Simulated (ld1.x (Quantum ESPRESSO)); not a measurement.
# How hard is this Ge PAW potential?

```
Element                 : germanium
Generator               : ld1.x (Quantum ESPRESSO) 7.5
Type                    : PAW
Functional              : PBE
Relativity              : scalar-relativistic
Frozen core             : [Ar]
Valence charge          : 14
Reference configuration : 3d10 4s2 4p2
Partial waves           : 4s (bound): rcut 1.30, rcutus 1.70 bohr; 4s channel at 1.35 Ry: rcut 1.30, rcutus 1.70 bohr; 4p (bound): rcut 1.35, rcutus 1.70 bohr; 4p channel at 0.55 Ry: rcut 1.35, rcutus 1.70 bohr; 3d (bound): rcut 0.50, rcutus 0.70 bohr; 3d channel at -1.65 Ry: rcut 0.50, rcutus 0.70 bohr
Local potential         : all-electron potential smoothed inside 0.95 bohr (lloc = -1)
Core correction         : Bessel-smoothed model core inside 0.65 bohr
Augmentation charge     : BESSEL, radius 0.55 bohr
```

The pseudo-atom Hamiltonian at the reference potential is diagonalised in spherical Bessel functions j_l(qr) that vanish at 20 bohr, with q² up to the cutoff. All-electron valence levels (Ry): 4s -0.8622, 4p -0.2863, 3d -2.1543.

How do the lowest levels (Ry) of each channel move with the cutoff, and are there ghosts?

```
cutoff (Ry)     s #1     s #2     s #3     p #1    p #2     d #1    d #2    f #1    f #2  Σ f·Δε (mRy)
          8  -0.8559  -0.0327   0.0706  -0.2851  0.0238   0.0520  0.1272  0.1080  0.2313       22076.9
         18  -0.8622  -0.0333   0.0702  -0.2861  0.0238   0.0500  0.1191  0.1080  0.2313       22042.0
         35  -6.0785  -0.8621  -0.0333  -0.2863  0.0238   0.0429  0.0984  0.1080  0.2313       21971.3
         55  -9.1269  -0.8622  -0.0333  -0.2863  0.0238  -0.0972  0.0612  0.1080  0.2313       20569.5
         90  -9.7915  -0.8622  -0.0333  -0.2863  0.0238  -1.0222  0.0552  0.1080  0.2313       11320.3
        140  -9.8509  -0.8622  -0.0333  -0.2863  0.0238  -1.9680  0.0542  0.1080  0.2313        1862.2
        230  -9.8523  -0.8622  -0.0333  -0.2863  0.0238  -2.1520  0.0541  0.1080  0.2313          22.1
        400  -9.8523  -0.8622  -0.0333  -0.2863  0.0238  -2.1542  0.0541  0.1080  0.2313           0.0
```

Result: ghost state, extra bound levels that the all-electron valence spectrum of the same l lacks: s at -134.0 eV (a true bound ghost makes a file unfit for plane-wave use); 10 mRy is reached at over 300 Ry and 1 mRy at over 300 Ry.

The run behind this took 2.7 s of wall time on one thread (processor not recorded).
